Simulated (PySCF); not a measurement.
PySCF input file for C₄H₁₂OSi, SMILES C[Si@@H](CC)OC, PBE0/def2-TZVP. Geometry optimised at ωB97X-D3(BJ)/def2-SVP. The structure was generated by enumeration; whether it is a known compound was not checked. The values are those of a single conformer.

```python
import numpy as np
from pyscf import gto, scf, dft, lo
from pyscf.data import radii

mol = gto.M(
    atom='''
    C    -2.21739999   -1.10424405   -0.02041083
    C    -1.42437725    0.02637343   -0.68785763
    Si   -0.00325642    0.65525475    0.37181975
    C     0.98718535    1.95478327   -0.55143436
    O     0.97456656   -0.62817810    0.82685273
    C     1.65551721   -1.44130626   -0.09278986
    H    -2.66880564   -0.76735490    0.92725090
    H    -1.56417475   -1.95801927    0.22175856
    H    -3.03217083   -1.47465788   -0.66335491
    H    -2.08501943    0.88096778   -0.92164775
    H    -1.01807843   -0.30741021   -1.66011229
    H    -0.52241466    1.20606490    1.65551165
    H     1.36615807    1.56736947   -1.51131959
    H     0.36037932    2.83485242   -0.77100978
    H     1.84910100    2.29191841    0.04619518
    H     2.21969927   -2.21020472    0.45870790
    H     2.37634708   -0.86551498   -0.70422803
    H     0.96248460   -1.95979133   -0.78309436
    ''',
    basis='def2-TZVP',
    charge=0,
    spin=0,
    max_memory=1600,
    verbose=4,
)
mf = dft.RKS(mol, xc='pbe0').density_fit(auxbasis='def2-universal-jkfit')
mf.grids.level = 3
mf.conv_tol = 1e-10
mf.max_cycle = 100
mf.kernel()
mf.analyze()

# [left out here: the lines that compute and print the populations, bond orders and multipoles]
```

Program output:

```
[...]
 ** Mulliken pop on meta-lowdin orthogonal AOs  **
 ** Mulliken pop  **
pop of  0 C 1s            1.99991
pop of  0 C 2s            1.03159
pop of  0 C 3s            0.00204
pop of  0 C 4s            0.00089
pop of  0 C 5s            0.00002
pop of  0 C 2px           1.10022
pop of  0 C 2py           1.07292
pop of  0 C 2pz           1.10977
pop of  0 C 3px           0.00194
pop of  0 C 3py           0.00197
pop of  0 C 3pz           0.00190
pop of  0 C 4px           0.00040
pop of  0 C 4py           0.00030
pop of  0 C 4pz           0.00035
pop of  0 C 3dxy          0.00131
pop of  0 C 3dyz          0.00077
pop of  0 C 3dz^2         0.00077
pop of  0 C 3dxz          0.00103
pop of  0 C 3dx2-y2       0.00028
pop of  0 C 4dxy          0.00019
pop of  0 C 4dyz          0.00011
pop of  0 C 4dz^2         0.00011
pop of  0 C 4dxz          0.00030
pop of  0 C 4dx2-y2       0.00016
pop of  0 C 4f-3          0.00008
pop of  0 C 4f-2          0.00074
pop of  0 C 4f-1          0.00017
pop of  0 C 4f+0          0.00013
pop of  0 C 4f+1          0.00039
pop of  0 C 4f+2          0.00005
pop of  0 C 4f+3          0.00033
pop of  1 C 1s            1.99991
pop of  1 C 2s            1.06185
pop of  1 C 3s            0.00150
pop of  1 C 4s            0.00239
pop of  1 C 5s            0.00018
pop of  1 C 2px           1.15990
pop of  1 C 2py           1.08287
pop of  1 C 2pz           1.14357
pop of  1 C 3px           0.00158
pop of  1 C 3py           0.00160
pop of  1 C 3pz           0.00179
pop of  1 C 4px           0.00062
pop of  1 C 4py           0.00052
pop of  1 C 4pz           0.00052
pop of  1 C 3dxy          0.00110
pop of  1 C 3dyz          0.00095
pop of  1 C 3dz^2         0.00048
pop of  1 C 3dxz          0.00123
pop of  1 C 3dx2-y2       0.00072
pop of  1 C 4dxy          0.00039
pop of  1 C 4dyz          0.00027
pop of  1 C 4dz^2         0.00037
pop of  1 C 4dxz          0.00017
pop of  1 C 4dx2-y2       0.00024
pop of  1 C 4f-3          0.00011
pop of  1 C 4f-2          0.00075
pop of  1 C 4f-1          0.00020
pop of  1 C 4f+0          0.00016
pop of  1 C 4f+1          0.00035
pop of  1 C 4f+2          0.00003
pop of  1 C 4f+3          0.00038
pop of  2 Si 1s           1.99999
pop of  2 Si 2s           1.99972
pop of  2 Si 3s           0.96352
pop of  2 Si 4s           0.00340
pop of  2 Si 5s           0.00025
pop of  2 Si 2px          1.99989
pop of  2 Si 2py          1.99988
pop of  2 Si 2pz          1.99989
pop of  2 Si 3px          0.62177
pop of  2 Si 3py          0.56901
pop of  2 Si 3pz          0.75340
pop of  2 Si 4px          0.00741
pop of  2 Si 4py          0.00730
pop of  2 Si 4pz          0.00776
pop of  2 Si 5px          0.00126
pop of  2 Si 5py          0.00151
pop of  2 Si 5pz          0.00098
pop of  2 Si 6px          0.00010
pop of  2 Si 6py          0.00011
pop of  2 Si 6pz          0.00007
pop of  2 Si 3dxy         0.00753
pop of  2 Si 3dyz         0.00896
pop of  2 Si 3dz^2        0.00556
pop of  2 Si 3dxz         0.00936
pop of  2 Si 3dx2-y2      0.01057
pop of  2 Si 4dxy         0.00333
pop of  2 Si 4dyz         0.00251
pop of  2 Si 4dz^2        0.00208
pop of  2 Si 4dxz         0.00238
pop of  2 Si 4dx2-y2      0.00183
pop of  2 Si 4f-3         0.00047
pop of  2 Si 4f-2         0.00068
pop of  2 Si 4f-1         0.00031
pop of  2 Si 4f+0         0.00040
pop of  2 Si 4f+1         0.00028
pop of  2 Si 4f+2         0.00060
pop of  2 Si 4f+3         0.00056
pop of  3 C 1s            1.99990
pop of  3 C 2s            1.08856
pop of  3 C 3s            0.00162
pop of  3 C 4s            0.00301
pop of  3 C 5s            0.00021
pop of  3 C 2px           1.16758
pop of  3 C 2py           1.18894
pop of  3 C 2pz           1.16141
pop of  3 C 3px           0.00176
pop of  3 C 3py           0.00145
pop of  3 C 3pz           0.00145
pop of  3 C 4px           0.00043
pop of  3 C 4py           0.00039
pop of  3 C 4pz           0.00051
pop of  3 C 3dxy          0.00126
pop of  3 C 3dyz          0.00088
pop of  3 C 3dz^2         0.00052
pop of  3 C 3dxz          0.00112
pop of  3 C 3dx2-y2       0.00046
pop of  3 C 4dxy          0.00022
pop of  3 C 4dyz          0.00017
pop of  3 C 4dz^2         0.00028
pop of  3 C 4dxz          0.00029
pop of  3 C 4dx2-y2       0.00037
pop of  3 C 4f-3          0.00009
pop of  3 C 4f-2          0.00088
pop of  3 C 4f-1          0.00026
pop of  3 C 4f+0          0.00020
pop of  3 C 4f+1          0.00029
pop of  3 C 4f+2          0.00010
pop of  3 C 4f+3          0.00041
pop of  4 O 1s            1.99995
pop of  4 O 2s            1.61606
pop of  4 O 3s            0.00266
pop of  4 O 4s            0.00090
pop of  4 O 5s            0.00008
pop of  4 O 2px           1.69241
pop of  4 O 2py           1.59977
pop of  4 O 2pz           1.67395
pop of  4 O 3px           0.00551
pop of  4 O 3py           0.00454
pop of  4 O 3pz           0.00459
pop of  4 O 4px           0.00080
pop of  4 O 4py           0.00104
pop of  4 O 4pz           0.00058
pop of  4 O 3dxy          0.00193
pop of  4 O 3dyz          0.00260
pop of  4 O 3dz^2         0.00204
pop of  4 O 3dxz          0.00217
pop of  4 O 3dx2-y2       0.00056
pop of  4 O 4dxy          0.00031
pop of  4 O 4dyz          0.00020
pop of  4 O 4dz^2         0.00018
pop of  4 O 4dxz          0.00015
pop of  4 O 4dx2-y2       0.00018
pop of  4 O 4f-3          0.00023
pop of  4 O 4f-2          0.00029
pop of  4 O 4f-1          0.00008
pop of  4 O 4f+0          0.00004
pop of  4 O 4f+1          0.00006
pop of  4 O 4f+2          0.00003
pop of  4 O 4f+3          0.00028
pop of  5 C 1s            1.99991
pop of  5 C 2s            1.01594
pop of  5 C 3s            0.00316
pop of  5 C 4s            0.00122
pop of  5 C 5s            0.00008
pop of  5 C 2px           1.05442
pop of  5 C 2py           1.02398
pop of  5 C 2pz           0.99187
pop of  5 C 3px           0.00321
pop of  5 C 3py           0.00319
pop of  5 C 3pz           0.00522
pop of  5 C 4px           0.00041
pop of  5 C 4py           0.00048
pop of  5 C 4pz           0.00033
pop of  5 C 3dxy          0.00241
pop of  5 C 3dyz          0.00227
pop of  5 C 3dz^2         0.00187
pop of  5 C 3dxz          0.00241
pop of  5 C 3dx2-y2       0.00223
pop of  5 C 4dxy          0.00015
pop of  5 C 4dyz          0.00022
pop of  5 C 4dz^2         0.00013
pop of  5 C 4dxz          0.00019
pop of  5 C 4dx2-y2       0.00006
pop of  5 C 4f-3          0.00002
pop of  5 C 4f-2          0.00175
pop of  5 C 4f-1          0.00005
pop of  5 C 4f+0          0.00004
pop of  5 C 4f+1          0.00006
pop of  5 C 4f+2          0.00015
pop of  5 C 4f+3          0.00011
pop of  6 H 1s            0.88118
pop of  6 H 2s            0.00368
pop of  6 H 3s            0.00213
pop of  6 H 2px           0.00018
pop of  6 H 2py           0.00009
pop of  6 H 2pz           0.00054
pop of  7 H 1s            0.88065
pop of  7 H 2s            0.00373
pop of  7 H 3s            0.00216
pop of  7 H 2px           0.00026
pop of  7 H 2py           0.00049
pop of  7 H 2pz           0.00011
pop of  8 H 1s            0.88184
pop of  8 H 2s            0.00380
pop of  8 H 3s            0.00211
pop of  8 H 2px           0.00040
pop of  8 H 2py           0.00015
pop of  8 H 2pz           0.00027
pop of  9 H 1s            0.87453
pop of  9 H 2s            0.00350
pop of  9 H 3s            0.00203
pop of  9 H 2px           0.00034
pop of  9 H 2py           0.00042
pop of  9 H 2pz           0.00013
pop of  10 H 1s           0.88118
pop of  10 H 2s           0.00350
pop of  10 H 3s           0.00207
pop of  10 H 2px          0.00018
pop of  10 H 2py          0.00011
pop of  10 H 2pz          0.00058
pop of  11 H 1s           1.11487
pop of  11 H 2s           0.00308
pop of  11 H 3s           0.00072
pop of  11 H 2px          0.00050
pop of  11 H 2py          0.00055
pop of  11 H 2pz          0.00298
pop of  12 H 1s           0.86851
pop of  12 H 2s           0.00349
pop of  12 H 3s           0.00207
pop of  12 H 2px          0.00013
pop of  12 H 2py          0.00014
pop of  12 H 2pz          0.00052
pop of  13 H 1s           0.86132
pop of  13 H 2s           0.00349
pop of  13 H 3s           0.00204
pop of  13 H 2px          0.00025
pop of  13 H 2py          0.00048
pop of  13 H 2pz          0.00008
pop of  14 H 1s           0.86037
pop of  14 H 2s           0.00396
pop of  14 H 3s           0.00213
pop of  14 H 2px          0.00041
pop of  14 H 2py          0.00013
pop of  14 H 2pz          0.00022
pop of  15 H 1s           0.86973
pop of  15 H 2s           0.00504
pop of  15 H 3s           0.00247
pop of  15 H 2px          0.00026
pop of  15 H 2py          0.00041
pop of  15 H 2pz          0.00036
pop of  16 H 1s           0.89527
pop of  16 H 2s           0.00415
pop of  16 H 3s           0.00236
pop of  16 H 2px          0.00048
pop of  16 H 2py          0.00041
pop of  16 H 2pz          0.00031
pop of  17 H 1s           0.89725
pop of  17 H 2s           0.00396
pop of  17 H 3s           0.00234
pop of  17 H 2px          0.00052
pop of  17 H 2py          0.00031
pop of  17 H 2pz          0.00039
 [note: PySCF takes these on meta-Lowdin orbitals]
 ** Mulliken atomic charges  **
charge of    0C =     -0.33113
charge of    1C =     -0.46672
charge of    2Si =      1.00539
charge of    3C =     -0.62504
charge of    4O =     -0.61416
charge of    5C =     -0.11754
charge of    6H =      0.11219
charge of    7H =      0.11260
charge of    8H =      0.11144
charge of    9H =      0.11905
charge of   10H =      0.11237
charge of   11H =     -0.12269
charge of   12H =      0.12513
charge of   13H =      0.13234
charge of   14H =      0.13277
charge of   15H =      0.12174
charge of   16H =      0.09702
charge of   17H =      0.09523
Dipole moment(X, Y, Z, Debye):  0.03758,  0.08102, -1.59269
Mulliken charges [-0.3647 -0.332   0.431  -0.5091 -0.359  -0.2192  0.1262  0.1287  0.1247
  0.1192  0.118  -0.0428  0.1345  0.1382  0.1465  0.1332  0.1148  0.1117] spin [0. 0. 0. 0. 0. 0. 0. 0. 0. 0. 0. 0. 0. 0. 0. 0. 0. 0.]
lowdin charges [-0.3374 -0.4053  0.1828 -0.4544  0.0571 -0.3804  0.124   0.1235  0.1176
  0.1442  0.1418 -0.0266  0.1292  0.1331  0.133   0.1115  0.1036  0.1027] spin [0. 0. 0. 0. 0. 0. 0. 0. 0. 0. 0. 0. 0. 0. 0. 0. 0. 0.]
meta_lowdin charges [-0.3311 -0.4667  1.0054 -0.625  -0.6142 -0.1175  0.1122  0.1126  0.1114
  0.1191  0.1124 -0.1227  0.1251  0.1323  0.1328  0.1217  0.097   0.0952] spin [0. 0. 0. 0. 0. 0. 0. 0. 0. 0. 0. 0. 0. 0. 0. 0. 0. 0.]
IAO charges [-0.4142 -0.5764  1.1646 -0.7594 -0.6447 -0.1976  0.1408  0.1407  0.1402
  0.1475  0.1404 -0.1517  0.1527  0.1604  0.1614  0.1517  0.123   0.1204] spin [0. 0. 0. 0. 0. 0. 0. 0. 0. 0. 0. 0. 0. 0. 0. 0. 0. 0.]
bond order C1-C2: Mayer 0.993, Wiberg (Lowdin) 1.317
bond order C1-Si3: Mayer 0.019, Wiberg (Lowdin) 0.164
bond order C2-Si3: Mayer 0.993, Wiberg (Lowdin) 1.095
bond order Si3-C4: Mayer 0.994, Wiberg (Lowdin) 1.190
bond order Si3-O5: Mayer 1.119, Wiberg (Lowdin) 1.475
bond order Si3-C6: Mayer 0.040, Wiberg (Lowdin) 0.194
bond order O5-C6: Mayer 0.976, Wiberg (Lowdin) 1.557
bond order C1-H7: Mayer 0.971, Wiberg (Lowdin) 0.906
bond order C1-H8: Mayer 0.970, Wiberg (Lowdin) 0.905
bond order C1-H9: Mayer 0.967, Wiberg (Lowdin) 0.909
bond order C2-H10: Mayer 0.935, Wiberg (Lowdin) 0.844
bond order C2-H11: Mayer 0.938, Wiberg (Lowdin) 0.844
bond order Si3-H12: Mayer 0.960, Wiberg (Lowdin) 0.889
bond order C4-H13: Mayer 0.946, Wiberg (Lowdin) 0.902
bond order C4-H14: Mayer 0.945, Wiberg (Lowdin) 0.900
bond order C4-H15: Mayer 0.951, Wiberg (Lowdin) 0.902
bond order C6-H16: Mayer 0.971, Wiberg (Lowdin) 0.939
bond order C6-H17: Mayer 0.970, Wiberg (Lowdin) 0.937
bond order C6-H18: Mayer 0.967, Wiberg (Lowdin) 0.936
dipole / D [ 0.0376  0.081  -1.5927] traceless quadrupole (Buckingham) / D A [[ 1.555  -1.7974 -1.5145]
 [-1.7974  1.8749  1.1344]
 [-1.5145  1.1344 -3.4299]]
ESP charges [-0.4357 -0.0257  0.7091 -0.8305 -0.3767 -0.2176  0.1042  0.1229  0.1114
  0.0285  0.0314 -0.1551  0.1921  0.1851  0.2273  0.1242  0.1093  0.0959]
```

The calculation finished and met its thresholds.

Cost: about 50 core-seconds (a rough figure).
